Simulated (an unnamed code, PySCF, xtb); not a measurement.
Reaction 5 R1 → P1, each structure at its B3LYP-D3(BJ)/def2-SVP stationary point, reached from a drawn start (curvature not checked).
R1: NH3 (SMILES N), charge 0, multiplicity 1.
P1, H15N5 (SMILES N.N.N.N.N) (charge 0, multiplicity 1):
```xyz
20

N     -0.204     0.196    -2.175
H      0.644     0.366    -1.606
H     -0.204    -0.807    -2.368
H     -0.065     0.658    -3.076
N      0.049    -2.023     0.346
H     -0.103    -2.824    -0.269
H     -0.778    -1.425     0.264
H      0.804    -1.473    -0.069
N      0.238     0.374     2.170
H      0.121     0.733     3.119
H     -0.652     0.516     1.670
H      0.321    -0.645     2.241
N      2.049     0.698    -0.173
H      2.314     1.669    -0.354
H      1.513     0.706     0.719
H      2.926     0.212     0.027
N     -2.101     0.648     0.116
H     -3.004     0.203    -0.061
H     -2.308     1.641     0.244
H     -1.559     0.579    -0.766
```

| level | reaction energy (kcal/mol) |
|---|---|
| GFN2-xTB | -18.80 |
| HF/aug-cc-pVTZ | -3.72 |
| PBE/def2-TZVPPD | -18.69 |
| BLYP/def2-TZVPPD | -10.90 |
| BLYP-D3(BJ)/def2-TZVPPD | -20.44 |
| BLYP-D4/def2-TZVPPD | -20.58 |
| r2SCAN-D3(BJ)/def2-TZVPPD | -21.93 |
| r2SCAN-D4/def2-TZVPPD | -21.64 |
| B3LYP-D3(BJ)/def2-TZVPPD | -21.26 |
| PBE0-D3(BJ)/def2-TZVPPD | -22.45 |
| wB97X-V/def2-TZVPPD | -19.79 |
| wB97M-V/def2-TZVPPD | -19.97 |
| MP2/aug-cc-pVTZ | -20.97 |
| CCSD(T)/aug-cc-pVDZ | -22.18 |

P less R. No zero-point or thermal terms. One arrangement of each flexible species, with no search for the lowest. No counterpoise correction.

Cores are frozen in the correlated methods.

Run with the unnamed code; PySCF for the D3/D4 terms; xtb for the GFN methods. Each number belongs to the level named beside it.
